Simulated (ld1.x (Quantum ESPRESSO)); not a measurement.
At (Z = 85), TM: configuration errors across variants

astatine (At), norm-conserving Troullier–Martins (Kleinman–Bylander form), made with ld1.x (Quantum ESPRESSO) 7.5 (PBE, scalar-relativistic). Core [Xe] 4f14, reference 5d10 6s2 6p3 (charge +2). Waves: 6s (bound): rc 1.40 bohr; 6p (bound): rc 1.85 bohr; 5d (bound): rc 1.15 bohr. Local part: all-electron potential smoothed inside 1.10 bohr (lloc = -2). Core correction: Bessel-smoothed model core inside 0.55 bohr.

All-electron excitation energies from the reference (eV): (1) 5d10 6s2 6p5 -29.187; (2) 5d10 6s2 6p4 -18.702; (3) 5d10 6s2 6p2 27.627; (4) 5d10 6s2 6p1 64.742; (5) 5d10 6s2 6p5.3 -30.862; (6) 5d10 6s1 6p5 -5.163; (7) 5d10 6s1 6p6 -16.321.

Tests that are not counted but printed errors over 1 eV. “local potential all-electron potential smoothed inside 1.46 bohr (lloc = -2)”: 5d10 6s2 6p5.3 (pseudo-atom not self-consistent, printed error +8.9 eV); 5d10 6s2 6p5 (pseudo-atom not self-consistent, printed error +8.3 eV); 1 more. “all radii but the core radius scaled by about 1.10 (s 1.54, p 2.04, d 1.26 bohr); local potential all-electron potential smoothed inside 1.22 bohr (lloc = -2)”: 5d10 6s2 6p1 (solver errors, printed error +8.5 eV).

3 further variants failed, have other tests or another functional or relativity, and are left out.

A true bound ghost makes a file unfit for plane-wave use even where its test errors are small: the radial tests pick states by their node count and pass the ghost by. Where a test does run into it, the solver fails or the error is huge.

Errors AE − PS in meV (a dash: test not solved or not reliable):

```csv
change,(1),(2),(3),(4),(5),(6),(7),bound ghosts
base,+6.6,+7.1,-16,-39,+5.4,-11,-10.0,"s, p"
local potential all-electron potential smoothed inside 1.10 bohr (lloc = -1),+31,+14,-8.7,-15,+36,-11,-2.2,"s, p"
local potential all-electron potential smoothed inside 1.46 bohr (lloc = -2),–,–,-18,-72,–,-15,+3.4,s
wave 5d (bound): rc 1.15 bohr becomes 5d (bound): rc 1.26 bohr,+6.6,+7.2,-16,-39,+5.5,-11,-9.9,"s, p"
wave 6s (bound): rc 1.40 bohr becomes 6s (bound): rc 1.22 bohr,+4.3,+6.3,-17,-46,+2.7,-89,-91,"s, p"
core correction Bessel-smoothed model core inside 0.94 bohr,+6.6,+7.1,-16,-39,+5.4,-11,-9.5,"s, p"
"all radii but the core radius scaled by about 1.10 (s 1.54, p 2.04, d 1.26 bohr); local potential all-electron potential smoothed inside 1.22 bohr (lloc = -2)",-73,-11,-26,–,-101,-8.4,-33,"s, p"
core correction none,+8.4,+7.9,-14,-23,+7.4,+2.7,+4.4,"s, p"
```

Q: Give the same row for: local potential the d channel.

A: -34, -3.6, -24, -59, -47, -12, -22; bound ghosts: s, p.

Run times: 9 timed runs behind this took 1.7 to 3 s of wall time each (median 1.8 s), on one thread (processor not recorded).
